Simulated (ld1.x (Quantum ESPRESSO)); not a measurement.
**Pseudopotential generation for At (Z = 85): TM, PBE, scalar-relativistic.**

The input file (ld1.x (Quantum ESPRESSO) 7.5):

```
&input
   title='At', zed=85., rel=1, dft='PBE', iswitch=3,
   config='[Xe] 4f14 5d10 6s2 6p4.5',
   nld=4, rlderiv=1.75, eminld=-17.0, emaxld=5.0, deld=0.04
 /
 &inputp
   pseudotype=2, tm=.true., lloc=-2, rcloc=0.50,
   nlcc=.false.,
   file_pseudopw='At.UPF', file_wfcaegen='ae.wfc', file_wfcncgen='nc.wfc', file_beta='beta', file_chi='chi'
 /
4
6S  1  0   2.00   0.00  1.35  1.35  0.0
6P  2  1   4.50   0.00  1.60  1.60  0.0
5D  3  2  10.00   0.00  1.50  1.50  0.0
4F  4  3  14.00   0.00  0.60  0.60  0.0
 &test
   configts(1)='4f14 5d10 6s2 6p4.5'
 /
```

Command:

```bash
ld1.x < At.in > At.out
```

Output (shortened: banner, matrices, multipoles, cross overlaps and the repeated all-electron block are left out):

```
Program LD1 v.7.5
     --------------------------- All-electron run ----------------------------

     At
     scalar relativistic calculation

     atomic number is 85.00
     dft =PBE   lsd =0 sic =0 latt =0  beta=0.20 tr2=1.0E-14
     Exchange-correlation= PBE
                           (   1   4   3   4   0   0   0)
     mesh =1285 r(mesh) = 100.21809 a.u. xmin = -7.00 dx = 0.01250
     1 Ry =  13.60569312 eV, c = 137.03599908

     n l     nl                  e(Ry)          e(Ha)          e(eV)
     1 0     1S 1( 2.00)     -7052.1355     -3526.0678    -95949.1916
     2 0     2S 1( 2.00)     -1278.7196      -639.3598    -17397.8671
     2 1     2P 1( 6.00)     -1087.1790      -543.5895    -14791.8240
     3 0     3S 1( 2.00)      -312.2339      -156.1170     -4248.1591
     3 1     3P 1( 6.00)      -257.9142      -128.9571     -3509.1020
     4 0     4S 1( 2.00)       -73.7858       -36.8929     -1003.9069
     4 1     4P 1( 6.00)       -56.0036       -28.0018      -761.9675
     3 2     3D 1(10.00)      -205.1586      -102.5793     -2791.3252
     5 0     5S 1( 2.00)       -14.0282        -7.0141      -190.8638
     5 1     5P 1( 6.00)        -8.9055        -4.4527      -121.1650
     4 2     4D 1(10.00)       -36.2376       -18.1188      -493.0383
     4 3     4F 1(14.00)       -14.6146        -7.3073      -198.8417
     5 2     5D 1(10.00)        -3.2300        -1.6150       -43.9460
     6 0     6S 1( 2.00)        -1.7267        -0.8633       -23.4923
     6 1     6P 1( 4.50)        -0.7681        -0.3841       -10.4508

     final scf error:  4.7E-15 reached in  26 iterations

     Etot =  -45735.547077 Ry,  -22867.773539 Ha, -622263.818344 eV

     Ekin =   52288.189484 Ry,   26144.094742 Ha,  711417.060082 eV
     Encl = -114611.744907 Ry,  -57305.872453 Ha,-1559372.229492 eV
     Eh   =   17410.014003 Ry,    8705.007002 Ha,  236875.307796 eV
     Exc  =    -822.005658 Ry,    -411.002829 Ha,  -11183.956730 eV

     normalization and overlap integrals

     s(1S/1S) =  1.000000  <r> =   0.0153  <r2> =    0.0003  r(max) =   0.0093
     s(2S/2S) =  1.000000  <r> =   0.0643  <r2> =    0.0049  r(max) =   0.0541
     s(2P/2P) =  1.000000  <r> =   0.0588  <r2> =    0.0042  r(max) =   0.0454
     s(3S/3S) =  1.000000  <r> =   0.1659  <r2> =    0.0315  r(max) =   0.1526
     s(3P/3P) =  1.000000  <r> =   0.1685  <r2> =    0.0329  r(max) =   0.1545
     s(4S/4S) =  1.000000  <r> =   0.3632  <r2> =    0.1488  r(max) =   0.3438
     s(4P/4P) =  1.000000  <r> =   0.3884  <r2> =    0.1713  r(max) =   0.3614
     s(3D/3D) =  1.000000  <r> =   0.1528  <r2> =    0.0273  r(max) =   0.1265
     s(5S/5S) =  1.000000  <r> =   0.7885  <r2> =    0.6956  r(max) =   0.7370
     s(5P/5P) =  1.000000  <r> =   0.8950  <r2> =    0.9010  r(max) =   0.8248
     s(4D/4D) =  1.000000  <r> =   0.4064  <r2> =    0.1903  r(max) =   0.3706
     s(4F/4F) =  1.000000  <r> =   0.4177  <r2> =    0.2071  r(max) =   0.3270
     s(5D/5D) =  1.000000  <r> =   1.1218  <r2> =    1.4449  r(max) =   0.9703
     s(6S/6S) =  1.000000  <r> =   1.9377  <r2> =    4.2250  r(max) =   1.7029
     s(6P/6P) =  1.000000  <r> =   2.5490  <r2> =    7.4122  r(max) =   2.1594

     ------------------------ End of All-electron run ------------------------

     --------------------- Generating NC pseudopotential ---------------------

      Generating local potential from pseudized AE potential:
      Matching radius rcloc =   0.5000
      Enforcing V''(0)=0 (lloc=-2)

      Local pseudo, rcloc= 0.500 Estimated cut-off energy=   122.52 Ry

      Wfc   6S  rcut= 1.360  Using Troullier-Martins method

      Wfc   6P  rcut= 1.620  Using Troullier-Martins method

      Wfc   5D  rcut= 1.503  Using Troullier-Martins method

      Wfc   4F  rcut= 0.596  Using Troullier-Martins method

     ------------------- End of pseudopotential generation -------------------

     Computing logarithmic derivative in   1.75702
     Computing logarithmic derivative in   1.75702
     Computing the partial wave expansion
     R is outside the sphere for l=    0 j= 0.00
     R is outside the sphere for l=    1 j= 0.00
     R is outside the sphere for l=    2 j= 0.00
     R is outside the sphere for l=    3 j= 0.00

     ---------------------- Testing the pseudopotential ----------------------

     At
     scalar relativistic calculation

     atomic number is 85.00   valence charge is 31.00
     dft =PBE   lsd =0 sic =0 latt =0  beta=0.20 tr2=1.0E-14
     mesh =1285 r(mesh) = 100.21809 xmin = -7.00 dx = 0.01250

     n l     nl             e AE (Ry)        e PS (Ry)    De AE-PS (Ry)
     4 3     4F   1(14.00)      -14.61460      -14.61481        0.00021
     3 2     5D   1(10.00)       -3.22997       -3.22999        0.00002
     1 0     6S   1( 2.00)       -1.72665       -1.72663       -0.00002
     2 1     6P   1( 4.50)       -0.76812       -0.76810       -0.00001

     eps = 6.5E-15  iter = 12

     Etot =  -45735.547077 Ry,  -22867.773539 Ha, -622263.818344 eV
     Etotps = -1163.438393 Ry,    -581.719196 Ha,  -15829.385740 eV

     Ekin =    1749.335290 Ry,     874.667645 Ha,   23800.919119 eV
     Encl =   -3266.482381 Ry,   -1633.241190 Ha,  -44442.756862 eV
     Ehrt =     943.089445 Ry,     471.544722 Ha,   12831.385574 eV
     Ecxc =     -77.024189 Ry,     -38.512095 Ha,   -1047.967480 eV
     Epseu=    -512.356558 Ry,    -256.178279 Ha,   -6970.966092 eV

     ---------------------- End of pseudopotential test ----------------------
```

A Bessel basis up to 400 Ry misses an occupied level by 4.50 Ry, so cutoffs were not judged. Note: ghost states, extra bound levels that the all-electron valence spectrum of the same l lacks: s at -722.4 eV, p at -510.3 eV, s at -215.3 eV, p at -50.4 eV (other channels not judged).

Generation and configuration tests took about 7.4 s on one core of a shared server CPU.

Transferability test of the new file with ld1.x, input:

```
&input
   title='At', zed=85., rel=1, dft='PBE', iswitch=2,
   config='[Xe] 4f14 5d10 6s2 6p4.5'
 /
 &test
   file_pseudo='At.UPF', nconf=8,
   configts(1)='4f14 5d10 6s2 6p4.5',
   configts(2)='4f14 5d10 6s2 6p5',
   configts(3)='4f14 5d10 6s2 6p4',
   configts(4)='4f14 5d10 6s2 6p3',
   configts(5)='4f14 5d9 6s2 6p5',
   configts(6)='4f14 5d10 6s2 6p2',
   configts(7)='4f14 5d10 6s2 6p5.3',
   configts(8)='4f13 5d10 6s2 6p5'
 /
```

```bash
ld1.x < At.test.in > At.test.out
```

Pseudopotential blocks of its output, shortened (energy terms left out):

```
     ---------------------- Testing the pseudopotential ----------------------

     n l     nl             e AE (Ry)        e PS (Ry)    De AE-PS (Ry)
     4 3     4F   1(14.00)      -14.61460      -14.61481        0.00021
     3 2     5D   1(10.00)       -3.22997       -3.22999        0.00002
     1 0     6S   1( 2.00)       -1.72665       -1.72663       -0.00002
     2 1     6P   1( 4.50)       -0.76812       -0.76810       -0.00001

     eps = 7.0E-16  iter =  9

     Etot =  -45735.547077 Ry,  -22867.773539 Ha, -622263.818344 eV
     Etotps = -1163.438390 Ry,    -581.719195 Ha,  -15829.385706 eV

     ---------------------- End of pseudopotential test ----------------------

          ---------------------- Testing the pseudopotential ----------------------

     n l     nl             e AE (Ry)        e PS (Ry)    De AE-PS (Ry)
     4 3     4F   1(14.00)      -14.29492      -14.29417       -0.00075
     3 2     5D   1(10.00)       -2.91229       -2.91135       -0.00094
     1 0     6S   1( 2.00)       -1.42396       -1.42358       -0.00039
     2 1     6P   1( 5.00)       -0.49001       -0.48981       -0.00020

     eps = 6.5E-15  iter = 20

     Etot =  -45735.860677 Ry,  -22867.930338 Ha, -622268.085087 eV
     Etotps = -1163.752089 Ry,    -581.876045 Ha,  -15833.653799 eV
     dEtot_ae =      -0.313600 Ry
     dEtot_ps =      -0.313699 Ry,   Delta E=       0.000099 Ry

     ---------------------- End of pseudopotential test ----------------------

          ---------------------- Testing the pseudopotential ----------------------

     n l     nl             e AE (Ry)        e PS (Ry)    De AE-PS (Ry)
     4 3     4F   1(14.00)      -14.95863      -14.95930        0.00067
     3 2     5D   1(10.00)       -3.57084       -3.57178        0.00094
     1 0     6S   1( 2.00)       -2.04817       -2.04858        0.00041
     2 1     6P   1( 4.00)       -1.06332       -1.06353        0.00021

     eps = 9.3E-15  iter = 19

     Etot =  -45735.090097 Ry,  -22867.545049 Ha, -622257.600817 eV
     Etotps = -1162.981137 Ry,    -581.490569 Ha,  -15823.164461 eV
     dEtot_ae =       0.456980 Ry
     dEtot_ps =       0.457253 Ry,   Delta E=      -0.000273 Ry

     ---------------------- End of pseudopotential test ----------------------

          ---------------------- Testing the pseudopotential ----------------------

     n l     nl             e AE (Ry)        e PS (Ry)    De AE-PS (Ry)
     4 3     4F   1(14.00)      -15.70901      -15.70790       -0.00110
     3 2     5D   1(10.00)       -4.31089       -4.31296        0.00207
     1 0     6S   1( 2.00)       -2.73701       -2.73817        0.00115
     2 1     6P   1( 3.00)       -1.69580       -1.69628        0.00048

     eps = 7.1E-15  iter = 25

     Etot =  -45733.715499 Ry,  -22866.857750 Ha, -622238.898457 eV
     Etotps = -1161.605465 Ry,    -580.802732 Ha,  -15804.447487 eV
     dEtot_ae =       1.831578 Ry
     dEtot_ps =       1.832925 Ry,   Delta E=      -0.001347 Ry

     ---------------------- End of pseudopotential test ----------------------

          ---------------------- Testing the pseudopotential ----------------------

     n l     nl             e AE (Ry)        e PS (Ry)    De AE-PS (Ry)
     4 3     4F   1(14.00)      -15.46288      -15.51313        0.05025  !
     3 2     5D   1( 9.00)       -3.92796       -3.95433        0.02637  !
     1 0     6S   1( 2.00)       -2.20735       -2.21560        0.00825  !
     2 1     6P   1( 5.00)       -1.15828       -1.15926        0.00098

     eps = 3.7E-15  iter = 25

     Etot =  -45732.452603 Ry,  -22866.226301 Ha, -622221.715875 eV
     Etotps = -1160.330155 Ry,    -580.165077 Ha,  -15787.096008 eV
     dEtot_ae =       3.094474 Ry
     dEtot_ps =       3.108235 Ry,   Delta E=      -0.013761 Ry

     ---------------------- End of pseudopotential test ----------------------

          ---------------------- Testing the pseudopotential ----------------------

     n l     nl             e AE (Ry)        e PS (Ry)    De AE-PS (Ry)
     4 3     4F   1(14.00)      -16.53087      -16.52246       -0.00841  !
     3 2     5D   1(10.00)       -5.11648       -5.11759        0.00111
     1 0     6S   1( 2.00)       -3.47531       -3.47645        0.00114
     2 1     6P   1( 2.00)       -2.37418       -2.37402       -0.00016

     eps = 9.1E-15  iter = 14

     Etot =  -45731.684975 Ry,  -22865.842487 Ha, -622211.271761 eV
     Etotps = -1159.573621 Ry,    -579.786811 Ha,  -15776.802846 eV
     dEtot_ae =       3.862103 Ry
     dEtot_ps =       3.864769 Ry,   Delta E=      -0.002666 Ry

     ---------------------- End of pseudopotential test ----------------------

          ---------------------- Testing the pseudopotential ----------------------

     n l     nl             e AE (Ry)        e PS (Ry)    De AE-PS (Ry)
     4 3     4F   1(14.00)      -14.11652      -14.11508       -0.00145
     3 2     5D   1(10.00)       -2.73457       -2.73310       -0.00147
     1 0     6S   1( 2.00)       -1.25310       -1.25255       -0.00055
     2 1     6P   1( 5.30)       -0.33280       -0.33253       -0.00027

     eps = 6.0E-15  iter = 30

     Etot =  -45735.983842 Ry,  -22867.991921 Ha, -622269.760838 eV
     Etotps = -1163.875243 Ry,    -581.937621 Ha,  -15835.329390 eV
     dEtot_ae =      -0.436765 Ry
     dEtot_ps =      -0.436853 Ry,   Delta E=       0.000087 Ry

     ---------------------- End of pseudopotential test ----------------------

          ---------------------- Testing the pseudopotential ----------------------

     n l     nl             e AE (Ry)        e PS (Ry)    De AE-PS (Ry)
     4 3     4F   1(13.00)      -16.56699      -16.76808        0.20110  !
     3 2     5D   1(10.00)       -4.08786       -4.12997        0.04211  !
     1 0     6S   1( 2.00)       -2.22959       -2.25870        0.02911  !
     2 1     6P   1( 5.00)       -1.16680       -1.16278       -0.00402

     eps = 3.3E-15  iter = 22

     Etot =  -45720.447618 Ry,  -22860.223809 Ha, -622058.379742 eV
     Etotps = -1148.226201 Ry,    -574.113101 Ha,  -15622.413328 eV
     dEtot_ae =      15.099459 Ry
     dEtot_ps =      15.212189 Ry,   Delta E=      -0.112730 Ry

     ---------------------- End of pseudopotential test ----------------------
```
